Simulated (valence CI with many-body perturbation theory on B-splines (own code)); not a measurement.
## Forbidden lines of At43+

Level of theory: configuration interaction combined with many-body perturbation theory (CI+MBPT): six valence electrons over a frozen Dirac-Fock core [Kr], radial functions for each j: 7 s, 7 p, 8 d, 6 f, 4 g, 1 h, with the one-electron correlation potential Σ1, the two-electron term Σ2, the three-electron term Σ3, Breit, model QED; selected CI, second order for the rest, scaled by the run's own slope (own B-spline code, finite nucleus).

The last digits are not significant, and no measured levels were compared; by estimate large intervals hold to a few tenths of a per cent, small ones and those within an open d or f shell to about a per cent. Among the levels kept, up to 710 cm⁻¹ of a level comes from second order outside the variational space, and about a tenth of that is noise between levels of different J, which matters for small intervals. Only levels of the ground parity were solved; by the run's estimate the other parity begins above the list, which can be wrong where configurations are misplaced.

Lines 51 to 100 of 109 in falling wavelength, among levels below 1274200 cm⁻¹, chosen from the decays that carry over 1 % of a level's rate. Wavelengths and rates use the calculated energies. Electric multipoles are in the length gauge with retardation, E1 and E2 with the static RPA response of the core. M1 uses the relativistic operator with retardation. S is in atomic units (e²a₀⁴ for E2 and M2, e²a₀⁶ for E3), for M1 in squared Bohr magnetons. Weak lines are less certain than strong ones. Lines between different terms over intervals too small for the method are left out, as are lines whose strength nearly cancels. The highest levels of a list are the least certain.

Levels are named by their leading jj configuration (3d3/2^4 stands for four electrons in 3d with j = 3/2), which in mixed levels can hold well under half, so a name can repeat and another be missing. Letters in brackets count levels of one name in rising energy.

| λ vac (Å) | Upper | Lower | Type | A (s⁻¹) | S (a.u.) |
| --- | --- | --- | --- | --- | --- |
| 328.8 | (4d3/2 4d5/2^5) J=4 | (4d3/2^2 4d5/2^4) J=3 [b] | M1 | 1.92e+05 | 2.27e+00 |
| 327.9 | (4d3/2^2 4d5/2^4) J=2 [c] | (4d3/2^3 4d5/2^3) J=1 [b] | M1 | 1.32e+05 | 8.62e-01 |
| 326.0 | (4d3/2^3 4d5/2^3) J=5 | (4d3/2^4 4d5/2^2) J=4 | M1 | 1.03e+05 | 1.45e+00 |
| 325.2 | (4d3/2^2 4d5/2^4) J=4 [b] | (4d3/2^3 4d5/2^3) J=3 [b] | M1 | 7.40e+04 | 8.50e-01 |
| 324.1 | (4d3/2 4d5/2^5) J=1 | (4d3/2^2 4d5/2^4) J=0 [a] | M1 | 3.64e+05 | 1.38e+00 |
| 323.7 | (4d3/2^3 4d5/2^3) J=3 [b] | (4d3/2^4 4d5/2^2) J=2 | M1 | 4.48e+04 | 3.94e-01 |
| 323.2 | (4d3/2^3 4d5/2^3) J=6 | (4d3/2^4 4d5/2^2) J=4 | E2 | 2.76e+01 | 1.13e-03 |
| 322.7 | (4d3/2^2 4d5/2^4) J=6 | (4d3/2^3 4d5/2^3) J=6 | M1 | 2.11e+05 | 3.42e+00 |
| 322.6 | (4d3/2^2 4d5/2^4) J=2 [b] | (4d3/2^3 4d5/2^3) J=3 [b] | M1 | 1.35e+05 | 8.42e-01 |
| 320.7 | (4d3/2^2 4d5/2^4) J=4 [a] | (4d3/2^3 4d5/2^3) J=4 [a] | M1 | 7.01e+05 | 7.71e+00 |
| 320.0 | (4d3/2 4d5/2^5) J=3 | (4d3/2^2 4d5/2^4) J=4 [b] | M1 | 1.35e+05 | 1.15e+00 |
| 319.9 | (4d3/2^2 4d5/2^4) J=6 | (4d3/2^3 4d5/2^3) J=5 | M1 | 9.13e+04 | 1.44e+00 |
| 319.5 | (4d3/2^2 4d5/2^4) J=4 [c] | (4d3/2^3 4d5/2^3) J=3 [c] | M1 | 2.10e+05 | 2.29e+00 |
| 316.1 | (4d3/2^2 4d5/2^4) J=2 [b] | (4d3/2^3 4d5/2^3) J=2 [a] | M1 | 2.41e+05 | 1.41e+00 |
| 314.8 | (4d3/2 4d5/2^5) J=2 | (4d3/2^2 4d5/2^4) J=1 | M1 | 3.24e+05 | 1.88e+00 |
| 314.2 | (4d3/2^2 4d5/2^4) J=4 [c] | (4d3/2^3 4d5/2^3) J=4 [b] | M1 | 1.58e+05 | 1.63e+00 |
| 312.8 | (4d3/2 4d5/2^5) J=1 | (4d3/2^2 4d5/2^4) J=2 [a] | M1 | 1.43e+06 | 4.87e+00 |
| 311.9 | (4d3/2^2 4d5/2^4) J=3 [a] | (4d3/2^3 4d5/2^3) J=4 [a] | M1 | 2.88e+05 | 2.27e+00 |
| 306.6 | (4d3/2 4d5/2^5) J=4 | (4d3/2^2 4d5/2^4) J=5 | M1 | 3.83e+05 | 3.68e+00 |
| 306.3 | (4d3/2^2 4d5/2^4) J=3 [a] | (4d3/2^3 4d5/2^3) J=3 [a] | M1 | 3.43e+05 | 2.56e+00 |
| 303.8 | (4d3/2^2 4d5/2^4) J=5 | (4d3/2^3 4d5/2^3) J=4 [a] | M1 | 2.83e+04 | 3.24e-01 |
| 302.9 | (4d3/2 4d5/2^5) J=3 | (4d3/2^2 4d5/2^4) J=3 [b] | M1 | 1.25e+05 | 9.00e-01 |
| 297.2 | (4d3/2^3 4d5/2^3) J=3 [b] | (4d3/2^4 4d5/2^2) J=4 | M1 | 1.53e+05 | 1.05e+00 |
| 296.6 | (4d3/2^2 4d5/2^4) J=4 [b] | (4d3/2^3 4d5/2^3) J=5 | M1 | 2.95e+05 | 2.56e+00 |
| 295.6 | (4d3/2^3 4d5/2^3) J=0 | (4d3/2^4 4d5/2^2) J=2 | E2 | 1.90e+03 | 3.83e-03 |
| 291.1 | (4d3/2 4d5/2^5) J=4 | (4d3/2^2 4d5/2^4) J=4 [a] | M1 | 6.43e+05 | 5.30e+00 |
| 290.9 | (4d3/2^2 4d5/2^4) J=1 | (4d3/2^3 4d5/2^3) J=1 [a] | M1 | 2.58e+05 | 7.08e-01 |
| 290.1 | (4d5/2^6) J=0 | (4d3/2 4d5/2^5) J=1 | M1 | 2.27e+06 | 2.05e+00 |
| 284.7 | (4d3/2^2 4d5/2^4) J=3 [b] | (4d3/2^3 4d5/2^3) J=4 [a] | M1 | 5.18e+04 | 3.10e-01 |
| 283.3 | (4d3/2 4d5/2^5) J=2 | (4d3/2^2 4d5/2^4) J=3 [a] | M1 | 4.33e+05 | 1.82e+00 |
| 283.0 | (4d3/2^2 4d5/2^4) J=2 [c] | (4d3/2^3 4d5/2^3) J=3 [b] | M1 | 2.98e+04 | 1.25e-01 |
| 279.9 | (4d3/2^3 4d5/2^3) J=1 [b] | (4d3/2^4 4d5/2^2) J=2 | M1 | 2.01e+04 | 4.90e-02 |
| 278.5 | (4d3/2^2 4d5/2^4) J=2 [b] | (4d3/2^3 4d5/2^3) J=1 [a] | M1 | 7.83e+03 | 3.13e-02 |
| 278.0 | (4d3/2^2 4d5/2^4) J=2 [c] | (4d3/2^3 4d5/2^3) J=2 [a] | M1 | 3.46e+04 | 1.38e-01 |
| 277.2 | (4d3/2 4d5/2^5) J=3 | (4d3/2^2 4d5/2^4) J=3 [a] | M1 | 4.17e+05 | 2.31e+00 |
| 276.5 | (4d3/2^3 4d5/2^3) J=2 [b] | (4d3/2^4 4d5/2^2) J=2 | M1 | 4.66e+04 | 1.83e-01 |
| 272.9 | (4d3/2^3 4d5/2^3) J=3 [c] | (4d3/2^4 4d5/2^2) J=2 | M1 | 6.87e+04 | 3.63e-01 |
| 270.6 | (4d3/2 4d5/2^5) J=3 | (4d3/2^2 4d5/2^4) J=4 [a] | M1 | 9.06e+04 | 4.66e-01 |
| 269.9 | (4d3/2^2 4d5/2^4) J=4 [c] | (4d3/2^3 4d5/2^3) J=3 [b] | M1 | 6.25e+03 | 4.10e-02 |
| 267.3 | (4d3/2^2 4d5/2^4) J=2 [d] | (4d3/2^3 4d5/2^3) J=3 [c] | M1 | 1.19e+05 | 4.22e-01 |
| 266.9 | (4d3/2^2 4d5/2^4) J=4 [b] | (4d3/2^3 4d5/2^3) J=3 [a] | M1 | 3.62e+04 | 2.30e-01 |
| 265.2 | (4d3/2^2 4d5/2^4) J=2 [b] | (4d3/2^3 4d5/2^3) J=3 [a] | M1 | 7.56e+04 | 2.61e-01 |
| 263.9 | (4d3/2^2 4d5/2^4) J=2 [d] | (4d3/2^3 4d5/2^3) J=2 [b] | M1 | 2.37e+04 | 8.07e-02 |
| 260.9 | (4d3/2^2 4d5/2^4) J=2 [d] | (4d3/2^3 4d5/2^3) J=1 [b] | M1 | 1.36e+05 | 4.48e-01 |
| 258.4 | (4d3/2 4d5/2^5) J=2 | (4d3/2^2 4d5/2^4) J=2 [a] | M1 | 1.52e+05 | 4.88e-01 |
| 257.3 | (4d3/2^3 4d5/2^3) J=4 [b] | (4d3/2^4 4d5/2^2) J=4 | M1 | 8.44e+03 | 4.80e-02 |
| 257.3 | (4d3/2^3 4d5/2^3) J=4 [b] | (4d3/2^4 4d5/2^2) J=4 | E2 | 4.61e+02 | 4.19e-03 |
| 257.0 | (4d3/2^3 4d5/2^3) J=2 [b] | (4d3/2^4 4d5/2^2) J=4 | E2 | 8.52e+02 | 4.26e-03 |
| 253.9 | (4d3/2^3 4d5/2^3) J=3 [c] | (4d3/2^4 4d5/2^2) J=4 | M1 | 6.27e+04 | 2.66e-01 |
| 253.3 | (4d3/2 4d5/2^5) J=3 | (4d3/2^2 4d5/2^4) J=2 [a] | M1 | 3.10e+04 | 1.31e-01 |

Time and hardware: the calculation behind this took 17 min (wall time) on one thread of Intel Xeon at 2.3 GHz. The host was shared with other jobs, which can slow a run.
